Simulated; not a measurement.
Consider the isomerisation: `B[CH2][Zn][CH3]` → `C[B](C)[ZnH]`.

Gas-phase electronic energies from the program, PBE0-D4/def2-TZVP geometries. CCSD(T)/CBS adds triple-zeta CCSD(T) − MP2 to the extrapolated MP2 energy (def2 sets, frozen cores). Scalar relativity is left out up to krypton. One conformer a species, not always the lowest.

`B[CH2][Zn][CH3]`:

```xyz
11

B    -1.201   -1.231    1.159
C    -1.182    0.265    1.192
Zn    0.234    0.366   -0.221
C     1.596    0.630   -1.575
H    -0.441   -1.872    1.836
H    -1.900   -1.823    0.379
H    -1.998    0.836    0.742
H    -0.713    0.792    2.026
H     1.212    0.369   -2.564
H     2.465   -0.001   -1.372
H     1.928    1.670   -1.602
```

`C[B](C)[ZnH]`:

```xyz
11

C     0.199   -1.477    0.085
B    -0.098    0.043   -0.147
C    -0.198    0.994    1.094
Zn   -0.184    0.826   -2.095
H    -0.206   -2.153   -0.672
H     1.294   -1.571   -0.009
H    -0.063   -1.849    1.082
H     0.804    1.442    1.197
H    -0.418    0.492    2.042
H    -0.872    1.846    0.971
H    -0.257    1.407   -3.548
```

```json
{"species": "`B[CH2][Zn][CH3]`", "SCS-MP2/def2-TZVPP energy (Eh)": "-1883.24562"}
{"species": "`C[B](C)[ZnH]`", "SCS-MP2/def2-TZVPP energy (Eh)": "-1883.22460"}
```

Task: Work out ΔE.

Result: ΔE = (-1883.22460) − (-1883.24562) = 0.02102 Eh = +0.57 eV. CCSD(T)/CBS gives +0.51 eV.

Largest T1 diagnostic among the species: 0.013.

In def2-TZVPP, CCSD(T) changes the Hartree–Fock value by +0.15 eV (the triples alone add +0.03 eV) and MP2 by +0.26 eV.

Wall-clock times of runs on species here (11 atoms): PBE0-D4/def2-TZVPP single point (2 runs), 2.3 to 2.7 s each; PBE0-D4/def2-TZVP relaxation (2 runs), 17 to 18 s each; PBE0-D4/def2-TZVP vibrational analysis, 2.2 min. They ran on 4 threads of Arm Neoverse V2 or Intel Xeon Platinum 8488C (where recorded). Some hosts were shared, and the program was a development build.
